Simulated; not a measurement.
Species: Rh II. Configuration: [Kr] 4d7.75 5s0.25 (fractional occupations, a model configuration).

Method: Dirac Kohn-Sham, PBE, spin-unpolarised, spherical densities, point nucleus; open shells fill j = l - 1/2 first; computed with a radial shooting solver on a logarithmic mesh with Libxc functionals.

Energy parts (hartree):
| part | energy |
|---|---|
| total | -4784.73789 |
| kinetic | 4988.39907 |
| electron-nucleus | -11570.24230 |
| Hartree | 1935.69691 |
| exchange-correlation | -138.59158 |

Orbitals (lengths in bohr, moments of r in powers of bohr; <r^-3> diverges for s and p1/2; r(max) is where P^2 peaks):
orbital  occ.  eigenvalue (hartree)   r(max)  <r^-3>      <r>
1s1/2       2             -846.5187  0.02117       -  0.03263
2s1/2       2             -122.9623   0.1199       -   0.1416
2p1/2       2             -113.8673  0.09294       -   0.1203
2p3/2       4             -108.5526  0.09702    3021   0.1252
3s1/2       2             -22.23215   0.3516       -   0.3904
3p1/2       2             -18.67306   0.3383       -   0.3831
3p3/2       4             -17.75880   0.3479   527.7   0.3938
3d3/2       4             -11.45950   0.2898   79.61   0.3684
3d5/2       6             -11.27921   0.2926   75.34   0.3718
4s1/2       2              -3.34590   0.8819       -   0.9804
4p1/2       2              -2.26640   0.9281       -    1.060
4p3/2       4              -2.12321   0.9529   82.61    1.091
4d3/2       4              -0.53437    1.137   6.854    1.517
4d5/2    3.75              -0.51935    1.149   6.396    1.538
5s1/2    0.25              -0.40802    2.499       -    2.949
5p1/2       0              -0.24225    3.126       -    3.752
5p3/2       0              -0.23363    3.227   4.983    3.857

The highest occupied level is 5s1/2 at -11.103 eV. The density falls to 0.001 e/bohr^3 at r = 3.84 bohr. Summed over all electrons, <r^2> = 37.99 bohr^2, which gives a Langevin (diamagnetic) susceptibility term of -30.1 x 10^-6 cm^3/mol.

The calculation behind this took 0.15 s of wall time on one thread (processor not recorded).
